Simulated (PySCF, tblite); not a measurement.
Problem. What does the GFN2-xTB structure of `C(F)=C(F)F` look like in three dimensions?

Solution. 
```xyz
6
C2HF3 angstrom
F      1.495    0.963    0.154
C      0.687   -0.093    0.053
C     -0.625    0.034   -0.057
F     -1.313    1.159   -0.084
F     -1.428   -1.014   -0.157
H      1.188   -1.047    0.069
```

Orientation and origin are arbitrary. Atoms count from 1 in this order. The 5 heavy atoms lie in one plane (0.000 Å rms).

Bonds between heavy atoms (Å): F1–C2 1.333, C2=C3 1.323, C3–F4 1.319, C3–F5 1.325.

Structure optimised with GFN2-xTB, isolated species.

Point group: Cs (tolerance 0.08 Å). Its GFN2-xTB frequencies are all real (lowest 200 cm⁻¹).

These are computed values.


Q: What does the PBE0-D3(BJ)/def2-SVP structure of `FC(Br)(Br)Br` look like in three dimensions?

A: 
Z-matrix in Å and degrees, rows numbered from 1:
```
F 
C   1  1.3248
Br  2  1.9353  1  108.53
Br  2  1.9354  1  108.61  3  -120.02
Br  2  1.9354  1  108.56  3   119.96
```

All 3 Br–C bonds measure 1.935 Å.

Computed, not measured: PySCF 2.14.0, PBE0-D3(BJ)/def2-SVP geometry optimisation, gas phase.

Point group: C3v (tolerance 0.08 Å). No frequency check.


Task: Give a PBE0-D3(BJ)/def2-SVP geometry of `F[CH](F)[GeH3]`.

Result: 
```xyz
8
CH4F2Ge angstrom
F     -1.7182    1.2549   -0.8216
C     -1.3220    0.2311   -0.0256
F     -1.7578   -0.9282   -0.5787
Ge     0.6636    0.2002    0.0816
H     -1.8216    0.3495    0.9535
H      1.0894   -0.9735    0.9769
H      1.1525    1.5291    0.6773
H      1.2023    0.0162   -1.3427
```

Orientation and origin are arbitrary. Atoms count from 1 in this order. Ge4 (germanium bonded to C and 3 H) is tetrahedral (angles from 107.6° to 110.6°).

Bonds between heavy atoms (Å): F1–C2 1.356, C2–F3 1.356, C2–Ge4 1.989.

The calculation used PBE0-D3(BJ)/def2-SVP geometry optimisation, gas phase in PySCF.

Point group: Cs (tolerance 0.08 Å). Stationary, but not proved a minimum.

Cost: 3 of the runs behind this (PySCF; inputs of 5 to 8 atoms) needed 10 to 40 s of wall time each, on one thread of Intel Xeon 6975P-C (where recorded). Some hosts were shared with other jobs, which can slow a run.
